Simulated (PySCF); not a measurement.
Order these species by their calculated properties.

All species are isolated and taken at one optimised geometry, non-relativistic unless stated; the electronic structure was computed with PySCF and density fitting.

The conformers computed, where there is a choice (atom-mapped SMILES and torsion angles):
- `[F:1][CH:2]([F:3])[O:4][C:5](=[S:6])[C:7]([F:8])([F:9])[F:10]`: F1–C2–O4–C5 -157°, C2–O4–C5–S6 0°, O4–C5–C7–F8 -177°
- `[CH3:1][CH2:2][c:3]1[o+:4][cH:5][cH:6][cH:7][c:8]1[F:9]`: C1–C2–C3–O4 0°
- `[CH3:1][CH:2][Si@H:3]([NH2:4])[F:5]`: C1–C2–Si3–N4 140°, H–N4–Si3–C2 67°, H–N4–Si3–C2 -72°
- `[OH:1][CH2:2][C:3]1=[CH:4][CH:5]=[CH:6][CH:7][C@@H:8]1[F:9]`: O1–C2–C3–C4 7°, H–O1–C2–C3 61°
- `[CH3:1][C:2]([CH3:3])[O:4][C:5]([F:6])([F:7])[F:8]`: C1–C2–O4–C5 -173°, C2–O4–C5–F6 172°
- `[CH3:1][CH:2][CH:3]1[CH2:4][CH2:5]1`: C1–C2–C3–C4 142°
- `[CH2:1]=[CH:2][C+:3]([CH3:4])[CH3:5]`: C1–C2–C3–C4 7°

The conformers of `COCOCCO` aren't listed.

Question: Rank by lowest singlet excitation, highest first (TDDFT PBE0/def2-SVPD at GFN2-xTB geometries).
A. `C(OC(F)F)(=S)C(F)(F)F`
B. `COCOCCO`
C. `C=N[SiH3]`
D. `CCc1[o+]cccc1F`

Answer: B (7.33 eV), D (4.71 eV), C (4.03 eV), A (3.04 eV).

Question: Rank by HOMO energy, lowest first (PBE0/def2-SVPD at GFN2-xTB geometries).
A. `C=N[SiH3]`
B. `FC(F)OC(=S)C(F)(F)F`
C. `COCOCCO`
D. `CCC1=[O+]C=CC=C1F`

Answer: D (-12.99 eV), B (-8.09 eV), C (-7.91 eV), A (-7.00 eV).

Q: By how much do the two ends of that ranking differ?

A: By 5.99 eV, between `C=N[SiH3]` and `CCc1[o+]cccc1F`.

Question: Rank by lowest triplet excitation (Tamm–Dancoff), highest first (TDA PBE0/def2-SVPD at GFN2-xTB geometries).
A. `C=N[SiH3]`
B. `COCOCCO`
C. `FC(F)OC(=S)C(F)(F)F`
D. `CCc1[o+]cccc1F`

Answer: B (7.04 eV), A (3.38 eV), D (3.07 eV), C (2.56 eV).

Q: By how much do the two ends of that ranking differ?

A: By 4.48 eV, between `COCOCCO` and `FC(F)OC(=S)C(F)(F)F`.

Question: Rank by HOMO–LUMO gap, highest first (PBE0/def2-SVPD at GFN2-xTB geometries).
A. `CCc1[o+]cccc1F`
B. `C=N[SiH3]`
C. `O(COC)CCO`
D. `FC(F)OC(=S)C(F)(F)F`

Answer: C (8.53 eV), B (6.13 eV), A (5.30 eV), D (4.87 eV).

Q: Give the two extremes of that set in kcal/mol.

A: `FC(F)OC(=S)C(F)(F)F`: 112 kcal/mol; `COCOCCO`: 197 kcal/mol.

Question: Rank by smallest rotational constant, lowest first (GFN2-xTB).
A. `C=C[C+](C)C`
B. `C[CH]C1CC1` [radical]
C. `C[CH][Si@H](N)F` [radical]
D. `[C](C)(C)OC(F)(F)F` [radical]
E. `C=N[SiH3]`
F. `FC(F)OC(=S)C(F)(F)F`
G. `OCC1=CC=C[CH][C@@H]1F` [radical]

Answer: F (0.620 GHz), G (0.947 GHz), D (1.285 GHz), C (2.081 GHz), B (2.722 GHz), A (2.774 GHz), E (5.324 GHz).

Q: By how much do the two ends of that ranking differ?

A: By 4.704 GHz, between `C=N[SiH3]` and `FC(F)OC(=S)C(F)(F)F`.

Cost: 9 timed runs behind this (inputs of 8 to 17 atoms) took 6 s to 1.9 min of wall time each (median 47 s), on one thread of various Arm Neoverse and Intel Xeon processors (where recorded). Some hosts were shared with other jobs, which can slow a run.
